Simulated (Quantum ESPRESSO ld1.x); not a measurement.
The radon ion Rn62+, configuration [Ar] 3d6. Calculated with ld1.x of Quantum ESPRESSO 7.5: scalar-relativistic Kohn-Sham, LDA (Slater exchange, Perdew-Wang correlation), spin-polarised, spherical densities, point nucleus; open shells are filled with parallel spins first.

Radial electron density D(r) = 4 pi r^2 rho(r):

| r (bohr) | D(r) (e/bohr) | spin D(r) |
|---|---|---|
| 0.0007243 | 9.929 | -0.000408 |
| 0.0008989 | 13.48 | -0.000551 |
| 0.001116 | 18.16 | -0.000738 |
| 0.001385 | 24.25 | -0.000978 |
| 0.001718 | 32.01 | -0.00128 |
| 0.002133 | 41.66 | -0.00164 |
| 0.002647 | 53.28 | -0.00207 |
| 0.003285 | 66.69 | -0.00254 |
| 0.004077 | 81.29 | -0.00302 |
| 0.00506 | 95.92 | -0.00340 |
| 0.00623 | 108.4 | -0.00353 |
| 0.007732 | 117.6 | -0.00300 |
| 0.009597 | 121.2 | -0.000656 |
| 0.01191 | 118.5 | 0.00685 |
| 0.01478 | 111.8 | 0.0293 |
| 0.01835 | 106.3 | 0.0935 |
| 0.02277 | 108.7 | 0.268 |
| 0.02826 | 122.8 | 0.715 |
| 0.03507 | 143.5 | 1.76 |
| 0.04353 | 156.7 | 3.98 |
| 0.05402 | 148.8 | 8.09 |
| 0.06705 | 122.3 | 14.6 |
| 0.08321 | 99.70 | 22.6 |
| 0.1033 | 99.77 | 29.2 |
| 0.1282 | 109.8 | 30.2 |
| 0.1591 | 98.60 | 23.8 |
| 0.1974 | 60.85 | 13.5 |
| 0.245 | 23.47 | 5.04 |
| 0.3041 | 5.156 | 1.13 |
| 0.3774 | 0.5759 | 0.135 |
| 0.4684 | 0.02832 | 0.00740 |

D(r) has 3 maxima, at r = 0.00975, 0.0453, 0.132 bohr, and minima at 0.0196, 0.0923 bohr, inside which lie 1.89, 11.10 electrons.

The run behind this took 0.63 s of wall time on one thread (processor not recorded).
